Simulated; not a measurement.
Reactions of CH5BS2 (`CSBS`).

Calculated with an electronic-structure code (gas phase, PBE0-D4/def2-TZVP geometries, no zero-point term in ΔE). CCSD(T)/CBS adds triple-zeta CCSD(T) − MP2 to the extrapolated MP2 energy (def2 sets, frozen cores). This one scheme is used for every species. Triplets are unrestricted, without spin–orbit coupling. Elements past krypton have def2 core potentials. For Ge, Te outer-core shells are correlated without core-valence functions, which leaves a few kJ/mol of doubt a bond. Scalar relativity is left out up to krypton. Each species was taken in one conformer, which may not be the lowest.

| reaction | CCSD(T)/CBS(def2) (eV) |
| --- | --- |
| `CSBS` → `[CH2]` (triplet) + `SBS` | 4.44 |
| `CSBS` + H₂Te → `CSB[TeH]` + H₂S | ? |
| `CSBS` + `CCB(Cl)Cl` → `CCBSC` + `SB(Cl)Cl` | ? |
| `CSBS` + H₂O → `CSBO` + H₂S | -0.37 |
| `CSBS` + `O[SiH2]N[SiH3]` → `C[SiH2]N[SiH2]O` + `SBS` | -0.57 |
| `CSBS` + `N=C(O)O` → `CN=C(O)O` + `SBS` | 0.21 |
| `CSBS` + `[CH3][GeH]([F])[Cl]` → `FBS` + `C[S][GeH]([CH3])[Cl]` | -0.27 |
| `CSBS` + CH₃NH₂ → `CNBS` + CH₃SH | -0.43 |
| `CSBS` + `N[SiH3]` → `[SiH3]NBS` + CH₃SH | -0.34 |
| `CSBS` + PH₃ → `PBS` + CH₃SH | ? |

Fill in the missing values. (Estimate.)

Computed: `CSBS` + H₂Te → `CSB[TeH]` + H₂S: +0.10 eV; `CSBS` + `CCB(Cl)Cl` → `CCBSC` + `SB(Cl)Cl`: +0.17 eV; `CSBS` + PH₃ → `PBS` + CH₃SH: +0.62 eV.

Largest T1 diagnostic: 0.016, for `PBS`.

Wall times of runs on species here: PBE0-D4/def2-TZVP vibrational analysis (21 runs), 0.8 s to 3.9 min each. They ran on 2 to 4 threads of various AMD EPYC, Arm Neoverse and Intel Xeon processors (where recorded), plus one NVIDIA H100 GPU for one of the runs. Some shared hosts and GPUs; development build.
